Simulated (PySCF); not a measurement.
Structure problem from calculated spectra and properties.

Formula: C3H13NOSi2.

| Property | Result |
| --- | --- |
| 1H NMR | chemical shifts (computed TMS as zero) by class: 5.26 (1 H), 5.19 (3 H), 1.40 (1 H), 1.33 (1 H), 1.11 (3 H), 0.71 (1 H), 0.50 (2 H), 0.35 (1 H) ppm [GIAO PBE0/pcSseg-1] |
| NMR, other nuclei | isotropic shieldings of nuclei other than C and H, by class: 241 (1 N), 309 (1 O), 369 (1 Si), 396 (1 Si) ppm [GIAO PBE0/pcSseg-1] |
| 13C NMR | chemical shifts (computed TMS as zero) by class: 22.8 (1 C), 20.9 (1 C), 20.1 (1 C) ppm [GIAO PBE0/pcSseg-1] |
| Rotational structure | rotational constants A, B, C: 1.955, 1.080, 0.762 GHz [GFN2-xTB] |
| Dipole | 1.18 D [PBE0/pcSseg-1] |

The electronic properties come from PySCF, for the isolated species, density fitting. Levels stand in brackets. The structure is a single GFN2-xTB conformer in the gas phase; no vibrational or solvent corrections. Each NMR value is the plain mean over a class of atoms that symmetry, rotation or inversion makes alike.

Q: What is the compound? Reason from the data.

A: Numbering: `[CH3:1][CH2:2][CH2:3][Si@H:4]([NH2:5])[O:6][SiH3:7]`. Its formula, C3H13NOSi2, gives 0 degrees of unsaturation, so no ring and no π bond. 3 carbons fall into 3 classes; from least to most shielded: sp3 carbon bound to silicon [C3] (22.8 ppm), methyl carbon [C1] (20.9 ppm), chain CH2 carbon [C2] (20.1 ppm). Hydrogen classes from least to most shielded: 1 H on an oxygen-bound silicon, Si4 (5.26 ppm), 3 H on an oxygen-bound silicon, Si7 (5.19 ppm), 1 H on a chain CH2 carbon, C2 (1.40 ppm), 1 H on a chain CH2 carbon, C2 (1.33 ppm), 3 H on a methyl carbon, C1 (1.11 ppm), 1 H on an sp3 carbon bound to silicon, C3 (0.71 ppm), 2 H on a silicon-bound nitrogen, N5 (0.50 ppm), 1 H on an sp3 carbon bound to silicon, C3 (0.35 ppm). The other shieldings belong to: 241 ppm, silicon-bound nitrogen [N5]; 309 ppm, siloxane oxygen [O6]; 369 ppm, oxygen-bound silicon [Si4]; 396 ppm, oxygen-bound silicon [Si7]. The optimised geometry has point group C1 and is an asymmetric top. Structure: `C(C[Si@H](N)O[SiH3])C`. Computed isomers that give other values at the same levels: `CO[SiH2]CN(C)[SiH3]` (13C chemical shifts (computed TMS as zero) by class: 54.5 (1 C), 44.8 (1 C), 41.5 (1 C) ppm); `CC(C)O[SiH2][SiH2]N` (13C chemical shifts (computed TMS as zero) by class: 70.9 (1 C), 26.3 (2 C) ppm). The assignments are read from this structure; whether some other isomer fits the data as well wasn't checked. The mirror image fits equally.

The values belong to the conformer `[CH3:1][CH2:2][CH2:3][Si@H:4]([NH2:5])[O:6][SiH3:7]`: C1–C2–C3–Si4 -177°, C2–C3–Si4–N5 167°, C3–Si4–O6–Si7 48°, H–N5–Si4–C3 -167°, H–N5–Si4–C3 55°.

Timing: 3 timed runs behind this (PBE0/pcSseg-1 NMR shielding; inputs of 20 atoms) took 32 to 97 s of wall time each, on one thread of various Arm Neoverse and Intel Xeon processors. The hosts were shared, so the times are rough.
